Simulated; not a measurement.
The nuclear charge of the francium ion Fr2+ is varied continuously with 85 electrons held in [Hg] 6p5. Method: Dirac Kohn-Sham, PBE, spin-unpolarised, spherical densities, point nucleus; open shells fill j = l - 1/2 first; computed with a radial shooting solver on a logarithmic mesh with Libxc functionals. By the Hellmann-Feynman theorem dE/dZ = E(electron-nucleus)/Z, the electronic potential at the nucleus.

| Z | E (hartree) | E(electron-nucleus)/Z (hartree) | HOMO | e(HOMO) (eV) | <r> HOMO (bohr) |
|---|---|---|---|---|---|
| 86 | -23620.9516 | -700.059 | 6p3/2 | -14.745 | 2.443 |
| 86.1 | -23691.0255 | -701.421 | 6p3/2 | -15.735 | 2.417 |
| 86.2 | -23761.2358 | -702.785 | 6p3/2 | -16.739 | 2.393 |
| 86.3 | -23831.5826 | -704.150 | 6p3/2 | -17.759 | 2.369 |
| 86.4 | -23902.0660 | -705.518 | 6p3/2 | -18.794 | 2.347 |
| 86.5 | -23972.6862 | -706.886 | 6p3/2 | -19.843 | 2.325 |
| 86.6 | -24043.4433 | -708.257 | 6p3/2 | -20.906 | 2.303 |
| 86.7 | -24114.3376 | -709.629 | 6p3/2 | -21.983 | 2.283 |
| 86.8 | -24185.3691 | -711.003 | 6p3/2 | -23.074 | 2.263 |
| 86.9 | -24256.5382 | -712.378 | 6p3/2 | -24.179 | 2.243 |
| 87 | -24327.8449 | -713.756 | 6p3/2 | -25.297 | 2.224 |
| 87.1 | -24399.2894 | -715.135 | 6p3/2 | -26.428 | 2.206 |
| 87.2 | -24470.8719 | -716.516 | 6p3/2 | -27.573 | 2.188 |
| 87.3 | -24542.5926 | -717.899 | 6p3/2 | -28.731 | 2.170 |
| 87.4 | -24614.4517 | -719.283 | 6p3/2 | -29.901 | 2.153 |
| 87.5 | -24686.4493 | -720.670 | 6p3/2 | -31.084 | 2.137 |
| 87.6 | -24758.5857 | -722.058 | 6p3/2 | -32.280 | 2.121 |
| 87.7 | -24830.8610 | -723.448 | 6p3/2 | -33.488 | 2.105 |
| 87.8 | -24903.2754 | -724.840 | 6p3/2 | -34.709 | 2.089 |
| 87.9 | -24975.8290 | -726.234 | 6p3/2 | -35.942 | 2.074 |
| 88 | -25048.5222 | -727.630 | 6p3/2 | -37.187 | 2.060 |

The central difference of E at Z = 87 is -713.756 hartree, to compare with the third column; the second derivative is -13.8 hartree.

Timing: 21 timed runs behind this needed 0.24 to 0.26 s of wall time each (median 0.25 s), on one thread (processor not recorded).
